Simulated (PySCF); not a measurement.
## Telling isomers of C₅H₉BO₂ apart by NMR

Level of theory: shielding tensors at PBE0/pcSseg-1 (GIAO), structure optimised with PBE0-D3(BJ)/def2-SVP, J: B3LYP/pcJ-1 (spin–dipole term left out of most H,H and C,H couplings), in PySCF (a single conformation, relativity neglected, isolated molecule, fast rotation and ring inversion assumed for equivalent nuclei).

δ = σ(ref) − σ, references computed at the same level: ¹H, ¹³C against TMS. Multiplet labels drop J under 1 Hz and among equivalent protons, and merge close values. Unscaled 3J(H,H) run several per cent high. Couplings to H on boron are left out. Carbons bonded to boron are broad in practice. Shifts are as computed. Against solution values, carbons near 30 ppm lie about +2 ppm off and those near 130 ppm about +5 ppm. Of 1313 compounds with measured shifts, 239 miss one by over three times the rms of a fit or turn the order of signals round; such compounds aren't used in these exercises. OH and NH positions are gas-phase values without hydrogen bonding to other molecules.

(1) Tabulate the signals of `C=CC/C=C/B(O)O`, `C=C(C)C(=C)B(O)O`, `OB(O)[C@@]12CC[C@@H]1C2`, `CCC1=CC=[O+][BH2-]O1` and their relative energies.

(2) What is the quickest way to tell C=CC/C=C/B(O)O from OB(O)[C@@]12CC[C@@H]1C2?

(3) What is the quickest way to tell C=CC/C=C/B(O)O from C=C(C)C(=C)B(O)O?

(4) What is the quickest way to tell C=CC/C=C/B(O)O from CCC1=CC=[O+][BH2-]O1?

## Answers

(1) 
```tsv
SMILES	carbon types	δC	δH	E rel. (kcal/mol)
C=CC/C=C/B(O)O	3×CH 2×CH2	162.3, 144.6, 126.7, 122.6, 48.2	7.01 (dt, 1H), 6.09 (ddt, 1H), 5.33 (dq, 1H), 5.25 (dq, 1H), 5.22 (dt, 1H), 3.49 (br s, 2H), 2.90 (tq, 2H)	3.1
C=C(C)C(=C)B(O)O	2×C 2×CH2 1×CH3	155.5, 148.7, 130.7, 128.5, 22.2	6.34 (d of quint, 1H), 5.65 (dd, 1H), 5.62 (sext of d, 1H), 5.54 (td, 1H), 4.00 (br s, 2H), 1.89 (t, 3H)	0.0
OB(O)[C@@]12CC[C@@H]1C2	1×C 1×CH 3×CH2	24.5, 24.4, 23.8, 23.7, 11.2	2.56 (br s, 2H), 2.15 (tdd, 1H), 1.95 (ttd, 1H), 1.55 (ddt, 1H), 1.37 (ddd, 1H), 1.20 (m, 1H), 1.15 (ddt, 1H), 0.72 (dd, 1H)	8.7
CCC1=CC=[O+][BH2-]O1	1×C 2×CH 1×CH2 1×CH3	201.0, 183.4, 105.1, 33.0, 7.8	7.57 (d, 1H), 5.46 (d, 1H), 3.79 (br, 2H), 2.37 (q, 2H), 1.13 (t, 3H)	28.1
```

Energies are electronic energies at PBE0/pcSseg-1 on these geometries, without zero-point or thermal terms, each for the one conformer computed, which needn't be the lowest.

(2) Both give the same number of carbon signals, but DEPT or the intensities differ. The first has an alkene CH at 162.3 ppm, the second a three-membered-ring carbon (CH) at 23.7 ppm. Their most deshielded carbons lie at 162.3 and 24.5 ppm. In the proton spectra the most deshielded non-exchanging signals are 7.01 (dt, J = 17.8, 8.6 Hz, 1H) and 2.15 (tdd, J = 12.4, 4.5, 1.2 Hz, 1H).

(3) Both give the same number of carbon signals, but DEPT or the intensities differ. The first has an alkene CH at 162.3 ppm, the second a fully substituted alkene carbon (C) at 155.5 ppm. In the proton spectra the most deshielded non-exchanging signals are 7.01 (dt, J = 17.8, 8.6 Hz, 1H) and 6.34 (d of quint, J = 2.3, 1.2 Hz, 1H).

(4) Both give the same number of carbon signals, but DEPT or the intensities differ. The first has a terminal =CH2 carbon at 122.6 ppm, the second an alkene carbon bearing oxygen (C) at 201.0 ppm. Their most deshielded carbons lie at 162.3 and 201.0 ppm. In the proton spectra the most deshielded non-exchanging signals are 7.01 (dt, J = 17.8, 8.6 Hz, 1H) and 7.57 (d, J = 4.5 Hz, 1H).

Wall time of the runs with 17 atoms in the input: PBE0/pcSseg-1 NMR shielding (4 runs), 21 to 47 s each; B3LYP/pcJ-1 indirect spin-spin coupling (4 runs), 79 s to 2.8 min each. They ran on one thread of Arm Neoverse N1 or Arm Neoverse V2. The times give a sense of scale, and aren't a controlled comparison. The hosts were shared with other jobs, which can slow a run.
